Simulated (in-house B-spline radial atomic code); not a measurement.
A calculation on At II (At+): its settings, and results tabulated from the run. Method: scalar-relativistic (X2C) PBE0, spin-polarised, spherical fractional occupations, Fermi nucleus of rms radius 5.53912 fm. Calculated with an all-electron radial atomic-structure program (B-spline basis).

Command:
```bash
python run_scf.py task.json out
```
Settings (nuclear radius in fm, mass in u):
```
Z                85
configuration    [Xe] 4f14 5d10 6s2 6p4
hamiltonian      x2c
method           pbe0
spin_polarised   True
nucleus          fermi
rms_radius       5.53912
atomic_mass      209.98715
speed_of_light   137.035999084
```

Output (hartree, bohr):
```
 radial grid: 80 intervals, B-splines of order 8, outer radius 60 bohr

 iter        energy (Eh)    residual
    1      -22871.899373    1.01e+00
    2      -22872.872900    1.47e-01
    3      -22873.197003    2.69e-02
    4      -22873.202967    1.22e-02
    5      -22873.203764    1.45e-03
    6      -22873.203830    5.56e-04
    7      -22873.203836    2.88e-05
    8      -22873.203836    7.55e-06
    9      -22873.203836    3.64e-06
   10      -22873.203836    4.51e-07

 total energy                    -22873.20384
 kinetic                           27001.6963
 electron-nucleus                 -58192.6311
 Hartree                            8738.3961
 exact exchange                     -103.5974
 exchange-correlation               -317.0678

 orbital      occ     eigenvalue          <r>       <r^2>       <1/r>       r_max
 1s up      1.000     -3516.7755    0.0143956 0.000295559       121.2    0.008268
 1s down    1.000     -3516.7735    0.0143956 0.000295558       121.2    0.008268
 2s up      1.000      -639.2158    0.0633627  0.00482463     28.6964     0.05412
 2s down    1.000      -639.2151    0.0633626  0.00482462     28.6964     0.05412
 2p up      3.000      -547.0116    0.0581012  0.00414924     22.3026      0.0448
 2p down    3.000      -547.0101    0.0581013  0.00414925     22.3026      0.0448
 3s up      1.000      -156.9536     0.165233   0.0313893     10.2344      0.1534
 3s down    1.000      -156.9523     0.165233   0.0313893     10.2344      0.1534
 3p up      3.000      -130.5495     0.167418   0.0326313     8.56111      0.1537
 3p down    3.000      -130.5477     0.167419   0.0326315     8.56104      0.1537
 3d up      5.000      -103.3445     0.152775   0.0273156     7.84433      0.1256
 3d down    5.000      -103.3434     0.152775   0.0273156     7.84433      0.1256
 4s up      1.000       -37.6137     0.363193    0.149014     4.28011       0.344
 4s down    1.000       -37.6112     0.363194    0.149014     4.28003       0.344
 4p up      3.000       -28.8733     0.386931    0.170232     3.67298      0.3629
 4p down    3.000       -28.8705     0.386933    0.170232     3.67289      0.3629
 4d up      5.000       -18.7028     0.406222    0.190312     3.26555      0.3689
 4d down    5.000       -18.7007     0.406199    0.190289     3.26571      0.3689
 5s up      1.000        -7.4160     0.791509    0.701072     1.78777      0.7384
 5s down    1.000        -7.4089     0.791703    0.701368     1.78712      0.7385
 5p up      3.000        -4.8557      0.89408    0.899415     1.50862      0.8186
 5p down    3.000        -4.8490     0.893994    0.898935     1.50822       0.819
 4f up      7.000        -7.7464     0.417703    0.206974     2.88181       0.328
 4f down    7.000        -7.7443     0.417666    0.206936     2.88201       0.328
 5d up      5.000        -1.8897      1.12389     1.45039     1.16898      0.9659
 5d down    5.000        -1.8790       1.1171     1.43009     1.17469       0.965
 6s up      1.000        -1.1193      1.94275     4.23611    0.670679       1.723
 6s down    1.000        -1.0448      1.92682     4.17461    0.679609       1.706
 6p up      3.000        -0.6031      2.44922     6.77683    0.517416       2.119
 6p down    1.000        -0.4922      2.51049     7.17158    0.507045       2.128

 Slater integrals (Eh)
   F0(6s up,6s up)               0.463402
   F0(6s up,6s down)             0.465303
   F0(6s up,6p up)               0.405715
   G1(6s up,6p up)               0.253114
   F0(6s up,6p down)             0.399952
   F0(6s down,6s down)           0.467242
   F0(6s down,6p up)             0.406801
   F0(6s down,6p down)           0.400994
   G1(6s down,6p down)           0.244197
   F0(6p up,6p up)               0.368165
   F2(6p up,6p up)               0.200531
   F0(6p up,6p down)             0.363778
   F2(6p up,6p down)             0.197084
   F0(6p down,6p down)           0.359526
   F2(6p down,6p down)           0.193846
```


Caution: exact exchange at fractional occupations of open shells leaves self-interaction of up to several eV.

One-electron X2C: radii and densities carry no picture-change correction, so inner-shell <1/r> comes out high (for 1s by about 2 % at Z = 33, 5 % at 54, 10 % at 75, 30 % at 118) and <r> low.

The calculation behind this took 0.52 s (wall time) on one thread (processor not recorded).
